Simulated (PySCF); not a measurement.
PySCF input (CCSD(T)/cc-pVDZ):

```python
from pyscf import gto, scf, mp, cc as ccmod

mol = gto.M(
    atom='''
    Si   -1.13071627   -0.21437975   -0.19786288
    Cl    1.10415170    0.11806772    0.10161408
    H    -1.48225327    1.28364396   -0.26245164
    H    -1.45829783   -0.28947871    1.30509270
    ''',
    basis='cc-pvdz',
    charge=-1,
    spin=0,
    verbose=4,
)

mf = scf.RHF(mol)
mf.conv_tol = 1e-10
mf.max_cycle = 100
mf.kernel()
mp2 = mp.MP2(mf, frozen=10).run()
cc = ccmod.CCSD(mf, frozen=10)
cc.max_cycle = 100
cc.kernel()
et = cc.ccsd_t()
print(f'E(CCSD(T)) = {cc.e_tot + et:.9f}')
```

Output:

```
PySCF version 2.14.0

[INPUT] verbose = 4
[INPUT] num. atoms = 4
[INPUT] num. electrons = 34
[INPUT] charge = -1
[INPUT] spin (= nelec alpha-beta = 2S) = 0
[INPUT] symmetry False subgroup None
[INPUT] Mole.unit = angstrom
[INPUT] Symbol           X                Y                Z      unit          X                Y                Z       unit  Magmom
[INPUT]  1 Si    -1.130716270000  -0.214379750000  -0.197862880000 AA   -2.136744074890  -0.405119014153  -0.373906653418 Bohr   0.0
[INPUT]  2 Cl     1.104151700000   0.118067720000   0.101614080000 AA    2.086544312973   0.223115654952   0.192022781600 Bohr   0.0
[INPUT]  3 H     -1.482253270000   1.283643960000  -0.262451640000 AA   -2.801052727541   2.425735525852  -0.495961720543 Bohr   0.0
[INPUT]  4 H     -1.458297830000  -0.289478710000   1.305092700000 AA   -2.755783506748  -0.547035480792   2.466267770169 Bohr   0.0

nuclear repulsion = 71.4073333186564
number of shells = 16
number of NR pGTOs = 96
number of NR cGTOs = 46
basis = cc-pvdz
ecp = {}

******** <class 'pyscf.scf.hf.RHF'> ********
method = RHF
initial guess = minao
damping factor = 0
level_shift factor = 0
DIIS = <class 'pyscf.scf.diis.CDIIS'>
diis_start_cycle = 1
diis_space = 8
diis_damp = 0
SCF conv_tol = 1e-10
SCF conv_tol_grad = None
SCF max_cycles = 100
direct_scf = True
direct_scf_tol = 1e-13
Set gradient conv threshold to 1e-05
Initial guess from minao.
init E= -749.255601361399
  HOMO = -0.183686230868576  LUMO = 0.0428509450446191  gap/eV = 6.16439
cycle= 1 E= -749.606066691792  delta_E= -0.35  |g|= 0.237  |ddm|= 1.49
  HOMO = -0.08306568674772  LUMO = 0.316504270139947  gap/eV = 10.87285
cycle= 2 E= -749.626384697572  delta_E= -0.0203  |g|= 0.0844  |ddm|= 0.413
  HOMO = -0.0868121290585613  LUMO = 0.315544995688421  gap/eV = 10.94870
cycle= 3 E= -749.628826610076  delta_E= -0.00244  |g|= 0.0187  |ddm|= 0.119
  HOMO = -0.0900212634205935  LUMO = 0.315223591385702  gap/eV = 11.02727
cycle= 4 E= -749.629163219623  delta_E= -0.000337  |g|= 0.00398  |ddm|= 0.0712
  HOMO = -0.0890071945736888  LUMO = 0.316119878685608  gap/eV = 11.02407
cycle= 5 E= -749.629186508647  delta_E= -2.33e-05  |g|= 0.00134  |ddm|= 0.0205
  HOMO = -0.0892303479363905  LUMO = 0.315969121877931  gap/eV = 11.02604
cycle= 6 E= -749.629189335537  delta_E= -2.83e-06  |g|= 0.000432  |ddm|= 0.00694
  HOMO = -0.0891650939996347  LUMO = 0.316024986309243  gap/eV = 11.02578
cycle= 7 E= -749.629189621973  delta_E= -2.86e-07  |g|= 0.000144  |ddm|= 0.00191
  HOMO = -0.0891689513420593  LUMO = 0.316020465089914  gap/eV = 11.02577
cycle= 8 E= -749.629189654845  delta_E= -3.29e-08  |g|= 3.21e-05  |ddm|= 0.000757
  HOMO = -0.0891691579688092  LUMO = 0.316020852448135  gap/eV = 11.02578
cycle= 9 E= -749.629189656438  delta_E= -1.59e-09  |g|= 5.82e-06  |ddm|= 0.000206
  HOMO = -0.0891688438869034  LUMO = 0.316021435133257  gap/eV = 11.02579
cycle= 10 E= -749.629189656479  delta_E= -4.17e-11  |g|= 1.09e-06  |ddm|= 2.98e-05
  HOMO = -0.089169057240424  LUMO = 0.316021295776963  gap/eV = 11.02579
Extra cycle  E= -749.629189656478  delta_E= 1.25e-12  |g|= 4.42e-07  |ddm|= 2.58e-06
converged SCF energy = -749.629189656478

******** <class 'pyscf.mp.mp2.RMP2'> ********
nocc = 7, nmo = 36
frozen orbitals 10
E(RMP2) = -749.868370956729  E_corr = -0.239181300250639
E(SCS-RMP2) = -749.86999730188  E_corr = -0.240807645401585
E_corr(same-spin) = -0.0533191325759794
E_corr(oppo-spin) = -0.18586216767466

******** <class 'pyscf.cc.ccsd.CCSD'> ********
CC2 = 0
CCSD nocc = 7, nmo = 36
frozen orbitals 10
max_cycle = 100
direct = 0
conv_tol = 1e-07
conv_tol_normt = 1e-05
diis_space = 6
diis_start_cycle = 0
diis_start_energy_diff = 1e+09
Init t2, MP2 energy = -749.868370956492  E_corr(MP2) -0.239181300013695
Init E_corr(CCSD) = -0.239181300013818
cycle = 1  E_corr(CCSD) = -0.264929809086116  dE = -0.0257485091  norm(t1,t2) = 0.0484914
cycle = 2  E_corr(CCSD) = -0.271361124263592  dE = -0.00643131518  norm(t1,t2) = 0.0171505
cycle = 3  E_corr(CCSD) = -0.274197918918086  dE = -0.00283679465  norm(t1,t2) = 0.00755939
cycle = 4  E_corr(CCSD) = -0.274375903618233  dE = -0.0001779847  norm(t1,t2) = 0.0017706
cycle = 5  E_corr(CCSD) = -0.274261611755382  dE = 0.000114291863  norm(t1,t2) = 0.000754902
cycle = 6  E_corr(CCSD) = -0.274265908764704  dE = -4.29700932e-06  norm(t1,t2) = 0.000180589
cycle = 7  E_corr(CCSD) = -0.274270022726962  dE = -4.11396226e-06  norm(t1,t2) = 5.84831e-05
cycle = 8  E_corr(CCSD) = -0.274270570187955  dE = -5.47460992e-07  norm(t1,t2) = 1.79081e-05
cycle = 9  E_corr(CCSD) = -0.274270439749301  dE = 1.30438654e-07  norm(t1,t2) = 6.85444e-06
cycle = 10  E_corr(CCSD) = -0.274270293941904  dE = 1.45807397e-07  norm(t1,t2) = 1.88092e-06
cycle = 11  E_corr(CCSD) = -0.274270198831555  dE = 9.51103489e-08  norm(t1,t2) = 8.61811e-07
CCSD converged
E(CCSD) = -749.9034598553096  E_corr = -0.2742701988315548
CCSD(T) correction = -0.00557035647906705
E(CCSD(T)) = -749.909030212
```
